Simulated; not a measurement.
Excited configurations of Th+: one electron is placed in a higher orbital outside [Rn] 5f1 6d1. The ground configuration is [Rn] 6d1 7s2. Method: scalar-relativistic Kohn-Sham, PBE, spin-polarised, spherical densities, finite nucleus; open shells are filled with parallel spins first (spin-orbit coupling, left out, can overturn this in heavy ions); Fermi nuclear charge, rms radius 5.7848 fm; computed with a radial shooting solver on a logarithmic mesh with Libxc functionals. Excitation = E - E(ground); binding = E(ion) - E, where the ion is the core of charge +2; n* = 2/sqrt(2 binding) in atomic units, and the quantum defect is n - n*.

| outer orbital | excitation (eV) | binding (eV) | quantum defect | eigenvalue (eV) |
|---|---|---|---|---|
| 6f | 8.038 | 3.642 | 2.134 | -2.603 |
| 7s | -0.292 | 11.971 | 4.868 | -9.408 |
| 7p | 3.580 | 8.099 | 4.408 | -6.200 |
| 7d | 6.955 | 4.724 | 3.606 | -3.609 |
| 7f | 9.191 | 2.488 | 2.323 | -1.888 |

The Delta-SCF ionisation energy is 11.679 eV (NIST Atomic Spectra Database: 12.1 eV, measured). Self-interaction in the functional shifts the binding energies and quantum defects, so they are the method's values and not measured ones. Open shells are spherical and high-spin; term and fine-structure splittings are not resolved. Spin-orbit splitting is averaged out at the scalar-relativistic level. A negative excitation energy means that this level of theory puts the configuration below the NIST ground configuration.

Timing: 7 timed runs behind this took 0.32 to 0.42 s of wall time each (median 0.34 s), on one thread (processor not recorded).
